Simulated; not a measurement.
Rg, configuration [Rn] 5f14 6d10 7s1 (a chosen configuration; the ground configuration is not known).

All-electron calculation, Dirac Kohn-Sham, PBEsol, spin-unpolarised, spherical densities, finite nucleus; Fermi nuclear charge, rms radius 6.05 fm (estimated from 0.836 A^(1/3) + 0.57 fm). Program: a radial shooting solver on a logarithmic mesh with Libxc functionals.

Energy parts (hartree):
| part | energy |
|---|---|
| total | -46186.9520 |
| kinetic | 65230.0907 |
| electron-nucleus | -127285.3015 |
| Hartree | 16548.0932 |
| exchange-correlation | -679.8344 |

Orbitals (lengths in bohr, moments of r in powers of bohr):
orbital	occ.	eigenvalue (hartree)	<1/r>	<r>
1s1/2	2	-6859.452	181.6	0.01000
2s1/2	2	-1387.056	48.49	0.04100
2p1/2	2	-1351.871	49.14	0.03187
2p3/2	4	-973.5939	28.44	0.04508
3s1/2	2	-370.3034	17.02	0.1085
3p1/2	2	-352.8625	17.09	0.1004
3p3/2	4	-261.6406	11.57	0.1239
3d3/2	4	-233.9865	11.48	0.1056
3d5/2	6	-218.2067	10.64	0.1121
4s1/2	2	-104.8901	7.245	0.2330
4p1/2	2	-96.33535	7.176	0.2285
4p3/2	4	-70.45641	5.301	0.2716
4d3/2	4	-57.05736	5.134	0.2631
4d5/2	6	-52.83436	4.836	0.2746
4f5/2	6	-35.23311	4.621	0.2540
4f7/2	8	-33.99587	4.510	0.2594
5s1/2	2	-26.71264	3.343	0.4621
5p1/2	2	-22.90214	3.243	0.4698
5p3/2	4	-15.54805	2.514	0.5552
5d3/2	4	-9.97793	2.310	0.5888
5d5/2	6	-8.93117	2.186	0.6147
5f5/2	6	-2.40647	1.801	0.7234
5f7/2	8	-2.19232	1.753	0.7413
6s1/2	2	-4.58786	1.470	0.9543
6p1/2	2	-3.24149	1.356	1.022
6p3/2	4	-1.77102	1.037	1.266
6d3/2	4	-0.30166	0.7439	1.760
6d5/2	6	-0.20121	0.6749	1.941
7s1/2	1	-0.30999	0.4991	2.569
7p1/2	0	-0.08632	0.3657	3.517

The highest occupied level is 6d5/2 at -5.475 eV. The electron density at the nucleus is 3.194e+07 e/bohr^3. The density falls to 0.001 e/bohr^3 at r = 4.36 bohr.

Run time: the run behind this needed 0.26 s (wall time) on one thread (processor not recorded).
